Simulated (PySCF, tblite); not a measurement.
Isomers of C2H7NSSi2, one GFN2-xTB conformer each. Single-point energies are computed at PBE0/pcSseg-1 (PySCF, gas phase, no added dispersion term), electronic only.

Problem. Rank them by PBE0/pcSseg-1 energy, lowest first (kJ/mol).
A. `[N:1]#[C:2][SiH2:3][S:4][CH2:5][SiH3:6]` with C2–Si3–S4–C5 -83°, Si3–S4–C5–Si6 76°
B. `[CH:1]#[C:2][SiH2:3][S:4][SiH2:5][NH2:6]` with C2–Si3–S4–Si5 -60°, Si3–S4–Si5–N6 -176°, S4–Si5–N6–H -172° and -28°
C. `[CH:1]#[C:2][Si@@H:3]([SH:4])[NH:5][SiH3:6]` with C2–Si3–S4–H 177°, C2–Si3–N5–Si6 71°
D. `[N:1]#[C:2][SiH2:3][CH2:4][S:5][SiH3:6]` with C2–Si3–C4–S5 180°, Si3–C4–S5–Si6 180°

Solution. B (0.0), C (2.5), D (20.0), A (24.5).

As drawn, the lowest has a C≡C bond and an N–H bond, which the highest lacks; the highest has a C≡N group, which the lowest lacks. Neighbours about 10 kJ/mol apart or less (C#C[SiH2]S[SiH2]N and C#C[Si@@H](S)N[SiH3]; N#C[SiH2]CS[SiH3] and N#C[SiH2]SC[SiH3]) can change places with a better method, another conformer or zero-point energy. GFN2-xTB itself gives, in the same order: 1.6, 0.0, 71.5, 80.0. GFN2-xTB puts C#C[Si@@H](S)N[SiH3] lowest instead; measured from each level's own lowest isomer, the values differ by up to 55.5 kJ/mol (N#C[SiH2]SC[SiH3]: 80.0 against 24.5).

Problem. Which frontier levels, dipoles and rotational constants go with these structures?

Solution. 
| SMILES | HOMO (eV, PBE0/pcSseg-1) | LUMO (eV) | dipole (D) | A, B, C (MHz) |
| --- | --- | --- | --- | --- |
| C#C[SiH2]S[SiH2]N | -7.28 | -0.52 | 2.07 | 3164, 1038, 854.6 |
| C#C[Si@@H](S)N[SiH3] | -7.47 | -0.54 | 1.63 | 2220, 1179, 816.2 |
| N#C[SiH2]CS[SiH3] | -7.28 | -0.79 | 3.23 | 5543, 667.6, 606.6 |
| N#C[SiH2]SC[SiH3] | -7.34 | -1.04 | 3.56 | 2139, 1359, 919.8 |

Problem. What happens when harmonic zero-point energies from GFN2-xTB frequencies are added?

Solution. 
| SMILES | ZPE (kJ/mol) | electronic (kJ/mol) | with ZPE (kJ/mol) |
| --- | --- | --- | --- |
| C#C[SiH2]S[SiH2]N | 207.2 | 0.0 | 6.4 |
| C#C[Si@@H](S)N[SiH3] | 198.3 | 2.5 | 0.0 |
| N#C[SiH2]CS[SiH3] | 202.5 | 20.0 | 21.6 |
| N#C[SiH2]SC[SiH3] | 203.0 | 24.5 | 26.7 |

The zero-point energies span 8.9 kJ/mol. C#C[Si@@H](S)N[SiH3] becomes the lowest.

Problem. As an exercise, what shares would exp(−E/RT) give at 1000 K from these electronic energies alone (no entropy, no degeneracies)?

Solution. RT = 8.314 kJ/mol: C#C[SiH2]S[SiH2]N 53.1 %, C#C[Si@@H](S)N[SiH3] 39.2 %, N#C[SiH2]CS[SiH3] 4.8 %, N#C[SiH2]SC[SiH3] 2.8 %.

Wall-clock times with 13 atoms in the input: PBE0/pcSseg-1 NMR shielding in PySCF (4 runs), 21 to 88 s each. They ran on one thread of Arm Neoverse V1 or Intel Xeon at 2.5 GHz. Each time covers all that its run computed. The hosts were shared with other jobs, which can slow a run.
